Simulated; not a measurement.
Saddle point of C$_{2}$H$_{7}$BO, closed shell (C₂H₇BO ([CH3][BH][O][CH3]) → CH₃BO ([BH]1[CH2][O]1) + CH₄; bonds formed: B1–C4, C2–H5; bonds broken: B1–C2, C4–H5), PBE0-D4/def2-TZVP structure:

```xyz
11
angstrom
B -0.4930 0.0415 0.5178
C 1.2502 -0.2519 0.4905
O -1.2297 -0.9531 -0.1772
C -1.1555 0.2334 -0.9277
H 0.3909 0.4966 -0.2867
H -0.8026 0.6394 1.5000
H 1.8698 0.5529 0.8838
H 1.7038 -0.6945 -0.3994
H 1.1824 -1.0389 1.2428
H -0.6631 0.1255 -1.8957
H -2.0531 0.8488 -0.9481
```

Energies are electronic, without zero-point energy. Barriers and step energies count from the start structure reached by relaxing down the imaginary mode; all methods use the PBE0-D4 structures, on which another method's saddle can fall below an end. Program: an electronic-structure code. Basis: def2-TZVPP, with def2-QZVPP for the basis limit. Cores are frozen in the correlated methods. B3LYP uses VWN-RPA correlation. Extrapolation: Hartree–Fock as exp(−7.88 √X), correlation as X^−2.97.

| method | barrier (kcal/mol) | step energy (kcal/mol) |
| --- | --- | --- |
| SPW92 | 55.29 | 40.31 |
| PBE-D4 | 59.84 | 33.98 |
| BLYP-D4 | ? | 33.58 |
| r2SCAN-D4 | 64.43 | 35.51 |
| B97M-V | ? | 34.73 |
| PBE0-D4 | 65.02 | 37.00 |
| B3LYP-D4 | 71.71 | 36.20 |
| r2SCAN0-D4 | 67.98 | 37.81 |
| BHLYP-D4 | 78.69 | 39.70 |
| CAM-B3LYP-D4 | 73.39 | 37.68 |
| wB97X-V | 70.66 | 36.40 |
| wB97M-V | 70.10 | 35.96 |
| B2PLYP | ? | 35.51 |
| PBE-QIDH | 68.66 | 38.02 |
| RPA on PBE | 71.05 | 34.22 |
| HF | 92.63 | 39.53 |
| MP2 | 68.02 | 35.58 |
| CCSD | 74.83 | 36.92 |
| CCSD(T) | 71.38 | 36.05 |

(1) Fill in the withheld barriers. (An estimate is asked for; the value comes from the calculation.)

The T1 diagnostic stays at or below 0.015.

Results:

(1) Computed: B2PLYP 71.85; BLYP-D4 68.14; B97M-V 67.70 kcal/mol. Each is the energy of the saddle less that of the start structure, by the same method.

For comparison, the barrier by CCSD(T) at an estimated basis limit (MP2 extrapolated from triple and quadruple zeta, plus CCSD(T) − MP2 in triple zeta) is 71.39 kcal/mol.

Labels in which every atom is bracketed show which atoms are joined, not bond orders.

For scale, one of the runs: CCSD(T)/def2-TZVPP, 222 basis functions, launched by `dft run in.yaml --threads 4 --pin off --events-out ev --progress --plain --max-ram 9574MiB`. Time: 65 s of wall clock on 4 CPU threads of an Arm Neoverse V1; the host was shared. Peak host memory: 3.7 GiB.
